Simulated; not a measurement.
Reactions of `N[SiH2]C=S`.

Isolated molecules relaxed with PBE0-D4/def2-TZVP; ΔE leaves out vibrations. CCSD(T)/CBS adds triple-zeta CCSD(T) − MP2 to the extrapolated MP2 energy (def2 sets, frozen cores). This one scheme is used for every species. def2 core potentials past Kr. For I, Se outer-core shells are correlated without core-valence functions, which leaves a few kJ/mol of doubt a bond. Scalar relativity is left out up to krypton. Each species was taken in one conformer, which may not be the lowest.

```json
{"reaction": "`N[SiH2]C=S` + `BOC` → `BO[SiH2]N` + `CC=S`", "HF/CBS(def2) (kJ/mol)": "-190", "MP2/CBS(def2) (kJ/mol)": "-182", "CCSD/CBS(def2) (kJ/mol)": "-176", "CCSD(T)/CBS(def2) (kJ/mol)": "-174"}
{"reaction": "`N[SiH2]C=S` + `N=C(F)S` → `N=C(F)S[SiH2]N` + `C=S`", "HF/CBS(def2) (kJ/mol)": "-64", "MP2/CBS(def2) (kJ/mol)": "-65", "CCSD/CBS(def2) (kJ/mol)": "-62", "CCSD(T)/CBS(def2) (kJ/mol)": "-63"}
{"reaction": "`N[SiH2]C=S` + `SS` → `N[SiH2]SS` + `C=S`", "HF/CBS(def2) (kJ/mol)": "-65", "MP2/CBS(def2) (kJ/mol)": "-71", "CCSD/CBS(def2) (kJ/mol)": "-66", "CCSD(T)/CBS(def2) (kJ/mol)": "-67"}
{"reaction": "`N[SiH2]C=S` + `C=C(O)[SiH3]` → `C=C([SiH3])OC=S` + `N[SiH3]`", "HF/CBS(def2) (kJ/mol)": "16", "MP2/CBS(def2) (kJ/mol)": "25", "CCSD/CBS(def2) (kJ/mol)": "29", "CCSD(T)/CBS(def2) (kJ/mol)": "27"}
{"reaction": "`N[SiH2]C=S` + `CBCF` → `N[SiH2]CF` + `CBC=S`", "HF/CBS(def2) (kJ/mol)": "19", "MP2/CBS(def2) (kJ/mol)": "2", "CCSD/CBS(def2) (kJ/mol)": "8", "CCSD(T)/CBS(def2) (kJ/mol)": "3"}
{"reaction": "`N[SiH2]C=S` + `NB(O)[SeH]` → `S=C[SiH2][SeH]` + `NB(N)O`", "HF/CBS(def2) (kJ/mol)": "-47", "MP2/CBS(def2) (kJ/mol)": "-42", "CCSD/CBS(def2) (kJ/mol)": "-43", "CCSD(T)/CBS(def2) (kJ/mol)": "-42"}
{"reaction": "`N[SiH2]C=S` + `BO` → `BO[SiH2]N` + `C=S`", "HF/CBS(def2) (kJ/mol)": "-123", "MP2/CBS(def2) (kJ/mol)": "-98", "CCSD/CBS(def2) (kJ/mol)": "-102", "CCSD(T)/CBS(def2) (kJ/mol)": "-99"}
{"reaction": "`N[SiH2]C=S` + HI → `N[SiH2]I` + `C=S`", "HF/CBS(def2) (kJ/mol)": "-102", "MP2/CBS(def2) (kJ/mol)": "-101", "CCSD/CBS(def2) (kJ/mol)": "-95", "CCSD(T)/CBS(def2) (kJ/mol)": "-94"}
{"reaction": "`N[SiH2]C=S` + `N[SiH](O)F` → `N[SiH2]O[SiH](N)F` + `C=S`", "HF/CBS(def2) (kJ/mol)": "-142", "MP2/CBS(def2) (kJ/mol)": "-121", "CCSD/CBS(def2) (kJ/mol)": "-125", "CCSD(T)/CBS(def2) (kJ/mol)": "-122"}
{"reaction": "`N[SiH2]C=S` + `CS[SiH](N)O` → `N[SiH2]S[SiH](N)O` + `CC=S`", "HF/CBS(def2) (kJ/mol)": "-114", "MP2/CBS(def2) (kJ/mol)": "-128", "CCSD/CBS(def2) (kJ/mol)": "-119", "CCSD(T)/CBS(def2) (kJ/mol)": "-122"}
```

Largest T1 diagnostic: 0.019, for `CBC=S`.

Wall-clock times of runs on species here (2 to 14 atoms): PBE0-D4/def2-TZVP relaxation (25 runs), 2 s to 3 min each on 2 to 4 threads, plus one NVIDIA H100 GPU for 2 of the runs; PBE0-D4/def2-TZVP vibrational analysis (20 runs), 3.6 s to 6.3 min each on 2 to 4 threads. They ran on various AMD EPYC, Arm Neoverse and Intel Xeon processors (where recorded). Some hosts and some GPUs were shared, and the program was a development build.
